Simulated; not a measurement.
All values below come from frozen-core CCSD(T)/cc-pVTZ // PBE0-D3(BJ)/def2-TZVP.

Input:
```yaml
crystal:
  periodic: [false, false, false]
  atoms:
    - { symbol: C, position_ang: [2.060785, 0.020682, 0.203552] }
    - { symbol: Si, position_ang: [0.410028, -0.01755, -0.682791] }
    - { symbol: Si, position_ang: [-1.431745, -1.173965, 0.14904] }
    - { symbol: Si, position_ang: [-1.44823, 1.160301, 0.079362] }
    - { symbol: H, position_ang: [1.908139, 0.052071, 1.283588] }
    - { symbol: H, position_ang: [2.644429, -0.870462, -0.036209] }
    - { symbol: H, position_ang: [2.631943, 0.903947, -0.08951] }
    - { symbol: H, position_ang: [0.518727, -0.060784, -2.165478] }
    - { symbol: H, position_ang: [-2.287909, -1.971388, -0.764628] }
    - { symbol: H, position_ang: [-1.332739, -1.772503, 1.505325] }
    - { symbol: H, position_ang: [-1.358351, 1.839835, 1.397588] }
    - { symbol: H, position_ang: [-2.315077, 1.889815, -0.879838] }
basis:
  gaussian: { orbitals: cc-pVTZ }
correlation:
  method: ccsd_t
```

Output:

```
Functional definition: HF
1376 factors; integrals over basis functions are off by at most 1.3e-3 eV
mean field evaluation 1: about -24741.2883 eV, gradient 2.6e1 eV
mean field evaluation 2: about -24741.6043 eV, gradient 2.6e1 eV
mean field evaluation 4: about -24744.1941 eV, gradient 3.3e0 eV
mean field evaluation 8: about -24744.2504 eV, gradient 1.3e-1 eV
mean field evaluation 16: about -24743.4490 eV, gradient 1.0e1 eV
mean field -24744.25057435 eV, -909.3344363520 hartree, gradient 4.7e-6 eV, S^2 0.000000; 0 other end points of the search recorded, 0 dependent functions left out
16 core orbitals not correlated
reference -24744.25057435 eV, -909.3344363520 hartree; 12, 12 occupied and 216, 216 virtual orbitals, 1376 factors
second order -14.88300567 eV of doubles, -0.00000000 eV of singles
cycle   1  -16.12527077 eV  change    -1.2e0 eV  update   9.8e-2
cycle   2  -16.64657378 eV  change   -5.2e-1 eV  update   3.1e-2
cycle   3  -16.70284862 eV  change   -5.6e-2 eV  update   1.1e-2
cycle   4  -16.69772383 eV  change    5.1e-3 eV  update   3.6e-3
cycle   5  -16.69632405 eV  change    1.4e-3 eV  update   1.3e-3
cycle   6  -16.69598780 eV  change    3.4e-4 eV  update   4.3e-4
cycle   7  -16.69599929 eV  change   -1.1e-5 eV  update   1.3e-4
cycle   8  -16.69605247 eV  change   -5.3e-5 eV  update   5.1e-5
cycle   9  -16.69605126 eV  change    1.2e-6 eV  update   1.8e-5
perturbative correction -0.70615479 eV, -0.0259507101 hartree
Total energy: -24761.65278041 eV, -909.9739556290 hartree
```

Cost: very roughly 3 core-minutes.
